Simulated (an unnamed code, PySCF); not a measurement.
Here is a job for the unnamed code.
Unnamed-code input:
```yaml
crystal:
  periodic: [false, false, false]
  atoms:
    - {symbol: C, position_ang: [-1.72899474, 0.63648875, -0.05449420]}
    - {symbol: C, position_ang: [-0.57665472, 0.18799818, 0.18513554]}
    - {symbol: C, position_ang: [0.66952407, -0.30040679, 0.47268099]}
    - {symbol: C, position_ang: [1.59170084, -0.52032379, -0.49925228]}
    - {symbol: H, position_ang: [-2.59556936, 0.01689159, -0.27078664]}
    - {symbol: H, position_ang: [-1.98491745, 1.69284026, -0.07060891]}
    - {symbol: H, position_ang: [0.89341678, -0.50651751, 1.51530684]}
    - {symbol: H, position_ang: [1.38173605, -0.31941235, -1.54083603]}
    - {symbol: H, position_ang: [2.57188130, -0.90634003, -0.25749552]}
basis:
  gaussian:
    orbitals: STO-3G
total_charge: 1
magnetization: {spin_polarized: false}
correlation: {method: mp2, electrons: outside_noble_gas}
accuracy: high
```

Question: Give the equivalent PySCF input.

Answer: This is not unique; one that fits is 
```python
from pyscf import gto, scf, mp

mol = gto.M(
    atom='''
C    -1.728995    0.636489   -0.054494
C    -0.576655    0.187998    0.185136
C     0.669524   -0.300407    0.472681
C     1.591701   -0.520324   -0.499252
H    -2.595569    0.016892   -0.270787
H    -1.984917    1.692840   -0.070609
H     0.893417   -0.506518    1.515307
H     1.381736   -0.319412   -1.540836
H     2.571881   -0.906340   -0.257496
''',
    basis='sto-3g',
    charge=1,
    spin=0,
    verbose=4,
)

mf = scf.RHF(mol)
mf.kernel()

pt = mp.MP2(mf, frozen=4)
pt.kernel()
print('E(MP2) = %.10f' % pt.e_tot)
```

Both were run: the unnamed code gave -152.401628 Eh and PySCF -152.401628 Eh, 0.000 mEh apart.
